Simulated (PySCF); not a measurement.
In(H)2(F)(OH2) (FH4InO), SMILES O.[F][InH2] (of its parts, which are bonded in the computed structure), neutral, multiplicity 1. Atoms are numbered in the order given.

```xyz
7

In     0.3104    -0.3812    -0.0462
H      0.4984    -1.2302     1.4324
H      1.1475    -0.1747    -1.5368
F     -1.6603     0.1202    -0.3154
O     -0.1280     1.8597     0.6120
H     -1.0338     1.5683     0.3141
H      0.1425     2.5557    -0.0043
```
Charge 0, spin multiplicity 1.

Geometry optimised at B3LYP-D3(BJ)/def2-SVP. The def2 effective core potentials stand for the cores of In; spin–orbit coupling is left out.

Computed with TDDFT-ωB97X/def2-SVPD run with PySCF.

Vertical excitations. Isolated molecule, no solvent.

```csv
state,energy (eV),λ (nm),f,main pairs
S1,6.49,191,0.003,HOMO→LUMO 94 %
S2,7.65,162,0.002,"HOMO→LUMO+2 38 %, HOMO→LUMO+1 27 %, HOMO→LUMO+3 22 %"
S3,8.15,152,0.219,"HOMO−1→LUMO 50 %, HOMO−2→LUMO 32 %"
S4,8.20,151,0.156,"HOMO−2→LUMO 49 %, HOMO→LUMO+2 18 %, HOMO−1→LUMO 10 %"
S5,8.21,151,0.447,"HOMO→LUMO+2 27 %, HOMO−1→LUMO 26 %, HOMO→LUMO+1 17 %, HOMO→LUMO+3 12 %"
S6,8.48,146,0.003,HOMO−3→LUMO 65 %
S7,8.56,145,0.153,"HOMO−2→LUMO+1 25 %, HOMO−2→LUMO+2 18 %, HOMO−1→LUMO+1 15 %, HOMO−1→LUMO+2 14 %"
S8,8.90,139,0.166,"HOMO→LUMO+3 43 %, HOMO→LUMO+1 22 %, HOMO−3→LUMO 16 %, HOMO−3→LUMO+2 7 %"
S9,9.05,137,0.141,"HOMO−1→LUMO+2 28 %, HOMO−4→LUMO 24 %, HOMO−1→LUMO+1 11 %, HOMO−4→LUMO+1 7 %"
S10,9.27,134,0.072,"HOMO−3→LUMO+2 25 %, HOMO−3→LUMO+1 22 %, HOMO→LUMO+1 9 %, HOMO−3→LUMO 9 %"
T1,6.17,201,0,HOMO→LUMO 84 %
T2,6.51,190,0,"HOMO→LUMO+3 41 %, HOMO→LUMO+2 36 %, HOMO→LUMO 8 %"
T3,7.39,168,0,"HOMO→LUMO+2 29 %, HOMO→LUMO+3 28 %, HOMO→LUMO+1 24 %"
T4,7.52,165,0,HOMO−1→LUMO 68 %
```
Triplets are in the Tamm–Dancoff approximation, which puts them higher than full response would, so one can lie above its singlet here.
